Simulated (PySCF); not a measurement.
C10H9BO, SMILES `c1c2cc(O)cc(B)cc-2cc1`, neutral singlet in the gas phase. 

Cartesian coordinates (Å):
SMILES: Bc1cc(O)cc2cccc-2c1
```xyz
21

B     -3.0889    -1.3151    -0.1092
C     -1.7472    -0.5582    -0.0654
C     -1.8112     0.8500    -0.0960
C     -0.8151     1.8288    -0.0716
O     -1.2889     3.1004    -0.1172
C      0.5717     1.6290    -0.0072
C      1.2913     0.4457     0.0476
C      2.6928     0.3431     0.1109
C      3.0346    -1.0168     0.1526
C      1.8734    -1.8014     0.1174
C      0.7576    -0.9452     0.0517
C     -0.5697    -1.3388     0.0015
H     -3.1054    -2.5249    -0.0858
H     -4.1331    -0.7070    -0.1671
H     -2.8177     1.2764    -0.1483
H     -0.5550     3.7225    -0.0971
H      1.1808     2.5429     0.0014
H      3.3842     1.1853     0.1246
H      4.0530    -1.4051     0.2048
H      1.8248    -2.8897     0.1366
H     -0.7320    -2.4219     0.0158
```
Charge 0, spin multiplicity 1.

All levels are single points at this geometry (PBE0-D3(BJ)/def2-SVP); Pople sets use spherical d functions. Orbital energies aren't observables, and empty levels follow the basis.

```json
[
 {"level": "ωB97X-D3(BJ)/def2-TZVP in PySCF", "HOMO (eV)": "-7.58", "LUMO (eV)": "-0.79", "gap (eV)": "6.79", "dipole (D)": "2.36", "vertical IE, Delta-SCF (eV)": "7.23"},
 {"level": "B3LYP/6-311+G** in PySCF", "HOMO (eV)": "-5.65", "LUMO (eV)": "-2.74", "gap (eV)": "2.91", "dipole (D)": "2.81", "vertical IE, Delta-SCF (eV)": "–"},
 {"level": "B3LYP/6-31G* in PySCF", "HOMO (eV)": "-5.27", "LUMO (eV)": "-2.32", "gap (eV)": "2.95", "dipole (D)": "2.95", "vertical IE, Delta-SCF (eV)": "7.01"},
 {"level": "BP86/6-31G* in PySCF", "HOMO (eV)": "-4.80", "LUMO (eV)": "-3.01", "gap (eV)": "1.79", "dipole (D)": "3.31", "vertical IE, Delta-SCF (eV)": "–"},
 {"level": "SVWN5/6-31G* in PySCF", "HOMO (eV)": "-4.90", "LUMO (eV)": "-3.14", "gap (eV)": "1.76", "dipole (D)": "3.42", "vertical IE, Delta-SCF (eV)": "7.28"},
 {"level": "HF/6-31G* in PySCF", "HOMO (eV)": "-6.88", "LUMO (eV)": "0.90", "gap (eV)": "7.78", "dipole (D)": "2.09", "vertical IE, Delta-SCF (eV)": "–"}
]
```
